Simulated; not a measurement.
Start from `BrC1CCCC1` and change one atom or group to get `N#CC1CCCC1`.

PBE0-D4/def2-TZVP geometries, multiplicity 1.

Scalar relativity is left out up to krypton.

```csv
property,`BrC1CCCC1`
HOMO energy (PBE0/def2-TZVPP) / eV,-7.67
LUMO energy (B3LYP/def2-TZVPP) / eV,-0.12
size of the dipole moment (ωB97M-V/def2-TZVPP) / D,2.38
LUMO energy (PBE0/def2-TZVPP) / eV,0.15
size of the dipole moment (B3LYP/def2-TZVPP) / D,2.39
LUMO energy (ωB97M-V/def2-TZVPP) / eV,1.98
```

Q: What does the change do to each property? (Estimate.)

A: Computed: 
```csv
property,`N#CC1CCCC1`,shift
HOMO energy (PBE0/def2-TZVPP) / eV,-8.97,-1.30
LUMO energy (B3LYP/def2-TZVPP) / eV,0.14,0.26
size of the dipole moment (ωB97M-V/def2-TZVPP) / D,4.14,1.76
LUMO energy (PBE0/def2-TZVPP) / eV,0.45,0.30
size of the dipole moment (B3LYP/def2-TZVPP) / D,4.16,1.77
LUMO energy (ωB97M-V/def2-TZVPP) / eV,2.03,0.05
```

With PBE0 the HOMO falls by 1.30 eV and the LUMO rises by 0.30 eV, so the gap widens by about 1.60 eV. PBE moves the HOMO by -1.24 eV and ωB97M-V by -1.35 eV. The zero-point energy changes by 22.7 kJ/mol with +3 modes. Dipoles are sizes alone; their direction can turn.

B3LYP here is the variant with VWN-RPA as its local correlation; programs differ in this.

Spin–orbit coupling is left out; it splits and shifts lone-pair levels of the heavy atoms by tenths of an eV.

Positive LUMOs are unbound, so they and the gaps depend on the basis.

Wall times of runs on species here (15 to 16 atoms): PBE0-D4/def2-TZVPP single point (2 runs), 3.4 to 15 s each; wB97M-V/def2-TZVPP single point (2 runs), 9 to 13 s each; PBE0-D4/def2-TZVP relaxation (2 runs), 23 to 27 s each; PBE0-D4/def2-TZVP vibrational analysis (2 runs), 99 s to 4.1 min each. They ran on one NVIDIA H100 GPU, with 2 threads of AMD EPYC 7R13. The hosts and some GPUs were shared with other jobs. The program was a development build.
